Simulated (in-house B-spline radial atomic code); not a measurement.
LDA VWN5 excitations of the lawrencium ion Lr³⁺

Method: LDA VWN5. Computed with an all-electron radial atomic-structure program (B-spline basis): linear response of the closed shell [Rn] 5f14 with the functional's adiabatic kernel; scalar-relativistic (spin-free one-electron X2C), finite nucleus, no spin-orbit coupling, no double excitations, S, P, D and F terms only; shells from n = 4 respond. Only terms of natural parity with L up to 3 were computed.

Spin-orbit coupling is strong here, so these LS terms don't match observed levels.

Command:
```bash
python run_td.py task.json out
```
Settings (radii: box in bohr, nucleus in fm):
```
Z                        103
electrons                100
configuration            [Rn] 5f14
hamiltonian              x2c
method                   lda,vwn
box_radius               23.08
rms_radius               5.94651
intervals                71
```

Cost of the run: 3.6 s on 1 thread of Intel(R) Xeon(R) 6975P-C (Granite Rapids), with other jobs on the host.

The lowest states, in the order of their Tamm-Dancoff energies; the method's threshold (minus the highest occupied level) is 37.58 eV. Labels give the largest channel, * marks a mixed state, and oscillator strengths are full-response dipole values. Semilocal kernels can invert the small singlet-triplet splittings of Rydberg terms. Energies in eV:

```tsv
state	full response	Tamm-Dancoff	oscillator strength
5f → 7s 3F	12.010	12.013	-
5f → 7s 1F	12.156	12.160	-
5f → 6d 3P	13.190	13.225	-
5f → 6d 3F	13.504	13.515	-
5f → 6d 1F	14.001	14.021	-
5f → 6d 1P	?	?	?
5f → 7p 3D	?	?	-
5f → 7p 1D	20.317	20.333	-
5f → 8s 3F	26.286	26.287	-
5f → 8s 1F	26.318	26.319	-
```

**Question.** Where does 5f → 7p 3D lie?

**Answer.** At 20.081 eV in full response, 20.084 eV in Tamm-Dancoff.

**Question.** Where does 5f → 6d 1P lie?

**Answer.** At 15.321 eV in full response, 15.706 eV in Tamm-Dancoff, oscillator strength 0.34.

**Question.** How large is the singlet-triplet splitting of 5f → 7s (F terms) in Tamm-Dancoff?

**Answer.** 0.147 eV, from the unrounded values.

**Question.** What polarisabilities and dispersion coefficient does the method give?

**Answer.** Dipole 5.917 bohr³, quadrupole 11.39 bohr⁵, C6 40.29 hartree·bohr⁶ for two such species.
